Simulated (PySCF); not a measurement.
AsH2(OMe): computed shieldings and shifts

AsH2(OMe), CH5AsO, point group C1.

Geometry:
```tsv
atom	x (Å)	y (Å)	z (Å)
As1	1.064	1.158	0.248
H2	2.002	1.411	-0.926
H3	0.049	2.182	-0.293
O4	0.356	-0.321	-0.507
C5	-0.652	-0.960	0.225
H6	-0.346	-1.199	1.263
H7	-0.888	-1.906	-0.285
H8	-1.585	-0.364	0.275
```

GIAO calculations in PySCF 2.14 on the PBE0-D3(BJ)/def2-SVP structure: isolated species, non-relativistic, equivalent atoms averaged; basis pcSseg-1.

**Question.** Give the isotropic shieldings (ppm) with PBE0, wB97X-D.

**Answer.** 
```json
{"atoms": "As1", "environment": "arsenic bonded to O, 2 H", "PBE0": "1207", "wB97X-D": "1190"}
{"atoms": "O4", "environment": "oxygen bonded to C, As", "PBE0": "365.4", "wB97X-D": "370.1"}
{"atoms": "C5", "environment": "carbon bonded to O, 3 H", "PBE0": "125.9", "wB97X-D": "126.2"}
{"atoms": "H2/H3", "environment": "hydrogen on an arsenic bonded to O", "PBE0": "25.27", "wB97X-D": "25.43"}
{"atoms": "H6/H7/H8", "environment": "hydrogen on a carbon bonded to O", "PBE0": "27.86", "wB97X-D": "28.01"}
{"atoms": "HOMO–LUMO gap (eV)", "environment": "–", "PBE0": "6.81", "wB97X-D": "10.48"}
```

**Question.** And the chemical shifts, against references computed in the same way?

**Answer.** 
```json
{"atoms": "As1", "nucleus, reference": "⁷⁵As, AsH3", "PBE0": "703", "wB97X-D": "705"}
{"atoms": "O4", "nucleus, reference": "¹⁷O, H2O", "PBE0": "-30.8", "wB97X-D": "-36.9"}
{"atoms": "C5", "nucleus, reference": "¹³C, TMS", "PBE0": "58.5", "wB97X-D": "58.4"}
{"atoms": "H2/H3", "nucleus, reference": "¹H, TMS", "PBE0": "5.99", "wB97X-D": "5.95"}
{"atoms": "H6/H7/H8", "nucleus, reference": "¹H, TMS", "PBE0": "3.40", "wB97X-D": "3.37"}
```

**Question.** Which part of the shielding of As1 depends on the functional?

**Answer.** Diamagnetic: PBE0 2874, wB97X-D 2874 ppm; paramagnetic: PBE0 -1666, wB97X-D -1683 ppm. The diamagnetic part, set mainly by inner electrons, hardly moves; the paramagnetic part goes with low-lying magnetically allowed excitations and carries the spread.

**Question.** What couplings does B3LYP/pcJ-1 (pcSseg-1 on As) give?

**Answer.** ¹J(C5,H6) = 145.7, ¹J(O4,C5) = 23.1, ²J(H6,H7) = -10.8, ²J(H2,H3) = -10.6, ²J(H2,O4) = -8.3, ²J(O4,H6) = -7.6, ³J(H2,C5) = 6.0 Hz (averaged over equivalent pairs; isotopes ¹³C, ¹H, ¹⁷O).

Relativistic effects, spin–orbit coupling among them, are left out; they matter for As and for the light atoms bonded to it. Experimental scales use liquid or dissolved standards, which lie at an offset from isolated H2O (liquid H2O: subtract about 36 ppm).

Time and hardware: 3 timed runs behind this (inputs of 8 atoms) needed 5.4 to 16 s of wall time each, on one thread (processor not recorded). Of these: PBE0/pcSseg-1 NMR shielding, 5.4 s; wB97X-D/pcSseg-1 NMR shielding, 5.6 s. This isn't a like-for-like benchmark.
